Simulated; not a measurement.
`[SiH3][GeH3]` + `[OH][SnH]([F])[F]` → `[F][SnH]([F])[O][SiH3]` + GeH₄ at 298.15 K and 1 bar (cleavage of the Si–Ge bond).

Gas-phase electronic energies from the program, PBE0-D4/def2-TZVP geometries. CCSD(T)/CBS adds triple-zeta CCSD(T) − MP2 to the extrapolated MP2 energy (def2 sets, frozen cores). def2 core potentials past Kr. For Ge, Sn outer-core shells are correlated without core-valence functions, which leaves a few kJ/mol of doubt a bond. Scalar relativity is left out up to krypton. Each species was taken in one conformer, which may not be the lowest.

```json
{"species": "`[SiH3][GeH3]`", "CCSD(T)/CBS energy (Eh)": "-2368.78170", "H − E (kJ/mol)": "140.9", "S (J/(mol·K))": "292.8"}
{"species": "`[OH][SnH]([F])[F]`", "CCSD(T)/CBS energy (Eh)": "-490.06891", "H − E (kJ/mol)": "81.4", "S (J/(mol·K))": "333.4"}
{"species": "`[F][SnH]([F])[O][SiH3]`", "CCSD(T)/CBS energy (Eh)": "-780.38706", "H − E (kJ/mol)": "129.9", "S (J/(mol·K))": "403.7"}
{"species": "GeH₄", "CCSD(T)/CBS energy (Eh)": "-2078.49493", "H − E (kJ/mol)": "88.5", "S (J/(mol·K))": "217.3"}
```

H − E and S are ideal-gas, rigid-rotor, harmonic terms from PBE0-D4/def2-TZVP, for one conformer and one mirror image of each species. 1 Eh = 2625.50 kJ/mol, R = 8.31446 J/(mol·K).

Q: By hand: ΔE, ΔH, ΔS and ΔG.

A: ΔE = (-780.38706) + (-2078.49493) − (-2368.78170) − (-490.06891) = -0.03138 Eh = -82.4 kJ/mol. Δ(H − E) = 129.9 + 88.5 − 140.9 − 81.4 = -3.9, so ΔH = -86.3 kJ/mol. ΔS = 403.7 + 217.3 − 292.8 − 333.4 = -5.2 J/(mol·K). ΔG = -86.3 − 298.15 × (-5.2)/1000 = -84.7 kJ/mol.

Q: By hand: the equilibrium constant, and the temperature at which ΔG would vanish if ΔH and ΔS stayed fixed.

A: log₁₀ K = −ΔG/(RT ln 10) = 14.8. ΔG = 0 at ΔH/ΔS = 16596 K, far beyond where these terms or the molecules hold.

The number of gas molecules stays the same, so ΔS is small and ΔH decides. A doubt of 5 kJ/mol in ΔE shifts log₁₀ K by 0.9 here. Other conformers and mirror images would add mixing entropy, several J/(mol·K) or more a flexible species. Modes under 60 cm⁻¹, often nearly free rotors, make the harmonic entropy too high. These are equilibria of isolated gas molecules and say nothing of rates. Largest T1 diagnostic: 0.015 (customary marks: 0.02 for closed shells, 0.045 for open ones).

Wall times of runs on species here (5 to 9 atoms): PBE0-D4/def2-TZVP relaxation (4 runs), 2.5 to 48 s each; PBE0-D4/def2-TZVP vibrational analysis (4 runs), 17 to 77 s each. They ran on 2 to 4 threads (processor not recorded). The program was a development build.
